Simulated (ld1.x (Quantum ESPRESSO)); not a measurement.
**Scattering properties, PAW potential for Li (Z = 3)**

- Element: lithium
- Generator: ld1.x (Quantum ESPRESSO) 7.5
- Type: PAW
- Functional: BLYP
- Relativity: scalar-relativistic
- Frozen core: [He]
- Valence charge: 1
- Reference configuration: 2s0.75 2p0 (charge +0.25)
- Partial waves: 2s (bound): rcut 2.40, rcutus 3.00 bohr; 2s channel at 4.45 Ry: rcut 2.40, rcutus 3.00 bohr; 2p (bound, empty): rcut 3.75, rcutus 4.55 bohr; 2p channel at 5.2 Ry: rcut 3.75, rcutus 4.55 bohr
- Local potential: all-electron potential smoothed inside 2.50 bohr (lloc = -1)
- Core correction: a·sin(br)/r model core, default radius (ld1.x builds one for every PAW set, though the input has nlcc=.false.)
- Augmentation charge: PSQ, inside the norm-conserving radii

The phase is arctan(r·u′/u) with u = r·R(r), unwrapped; energies in Ry, scanned from -2 to 5 Ry. A pole is an energy at which the radial function vanishes at the test radius. The pseudo phase is shifted by a multiple of π to meet the all-electron one at the reference energy, and phase errors are pseudo minus all-electron; the curves can meet again beyond the range given. Levels narrower than the energy grid can be missing from the lists of poles.

```tsv
channel	radius (bohr)	reference energy (Ry)	poles, all-electron	poles, pseudo	unbroken range about the reference energy with phases within 0.05 rad	phase error 1 Ry above the reference energy (rad)
s	4.93	-0.29	-0.12, 1.48, 4.04	-0.12, 1.38, 4.03	below 0.4	-0.137
p	4.93	-0.15	0.06, 1.40, 3.63	0.07, 2.64	below 0.2	+1.541
```

Phases in the p channel:

| E (Ry) | all-electron | pseudo |
| --- | --- | --- |
| -2.00 | 1.420 | 1.419 |
| -1.52 | 1.394 | 1.394 |
| -1.04 | 1.348 | 1.348 |
| -0.56 | 1.220 | 1.222 |
| -0.08 | -1.230 | -1.225 |
| 0.40 | -1.960 | -1.826 |
| 0.88 | -4.416 | -3.039 |
| 1.36 | -4.701 | -4.442 |
| 1.84 | -4.840 | -4.615 |
| 2.32 | -5.529 | -4.683 |
| 2.80 | -7.661 | -4.725 |
| 3.28 | -7.806 | -4.761 |
| 3.76 | -7.870 | -4.802 |
| 4.24 | -7.934 | -4.868 |
| 4.72 | -8.091 | -5.065 |

Run time: the run behind this took 5.6 s of wall time on one thread (processor not recorded).
